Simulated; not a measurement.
Starting geometry of a relaxation: AlBH2, start arrangement: trans-bent.

```xyz
4

Al     0.0805     0.0000    -0.9787
B      0.0805     0.0000     1.0712
H     -1.2419     0.0000    -1.7388
H      1.0810     0.0000     1.6462
```
Charge 0, spin multiplicity 1.

Problem. Describe the outcome of relaxing it with frozen-core CCSD(T)/def2-TZVP, restricted.

Solution. After 6 energy evaluations the energy has fallen by 20.22 kJ/mol and the network of the start is kept, and the end is a trans-bent chain H–Al–B–H, SMILES [BH][AlH]. The end point (Cs): minimum.

Final geometry:
```xyz
4

Al     0.0302     0.0000    -1.0363
B      0.2158     0.0000     1.0359
H     -1.3339     0.0000    -1.8572
H      1.0880     0.0000     1.8575
```

Another start of this set ends 130.9 kJ/mol lower at this level ([BH2][Al]; C2v). The log notes that the restricted HF determinant, a minimum among restricted ones, is lowered by spin polarisation, as is common in HF with low-lying triplets, stretched bonds or diradicals. The multiplicity was held at 1; other spin states were not compared, and one may lie lower. The T1 diagnostic is 0.028, a warning sign for a single-reference method. Bonds are judged by distance (1.2 times the sum of covalent radii, 1.32 for bridging hydrogen, 1.5 where pieces are held stiffly; atoms across a flat four-ring of two O, N, S or halogen bridges, and doubly bridged s-block atoms, are not joined).
